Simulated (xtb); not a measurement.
Intended: C₂H₈N (SMILES CC[NH3+]), charge +1, singlet, at a GFN2-xTB geometry, atoms displaced at random by about 0.06 Å a coordinate, GFN2-xTB (xtb).

Here is a job for xtb.
```
$ xtb mol.xyz --gfn 2 --chrg 1 --uhf 0 --ohess --alpb wtaer --json

# file mol.xyz
11

C      1.19828166    -0.42259095    -0.01128518
C      0.05497139     0.50850285     0.02196663
N     -1.19178450    -0.16512273    -0.10090603
H      2.14105809     0.04542439     0.07328952
H      1.39547108    -1.12802853     0.82419963
H      1.21477647    -0.98149051    -0.90052859
H      0.20502714     1.22891699    -0.93827998
H      0.16473780     1.35676513     0.96133701
H     -1.13302210    -0.78509914     0.85733620
H     -1.18516407    -0.83214380    -0.89796478
H     -2.06254396     0.57705984    -0.00269521
```

Output, abridged:

```
   ID    Z sym.   atoms
    1    6 C      1, 2
    2    7 N      3
    3    1 H      4-11

           -------------------------------------------------
          |                Calculation Setup                |
           -------------------------------------------------

########################################################################
[ERROR] Program stopped due to fatal error
-2- Could not setup defaults
-1- solv_model_loadInternalParam: solvent: 'wtaer' is not parametrized
########################################################################
```

Task: Diagnose this run.

Result: The solvent name is misspelt. The program stops before any SCF cycle: `-1- solv_model_loadInternalParam: solvent: 'wtaer' is not parametrized`. Mend: a solvent from the ALPB list, or none as in the mended run.
```diff
-$ xtb mol.xyz --gfn 2 --chrg 1 --uhf 0 --ohess --alpb wtaer --json
+$ xtb mol.xyz --gfn 2 --chrg 1 --uhf 0 --ohess --json
```
The mended run converges to -10.83848 Eh.
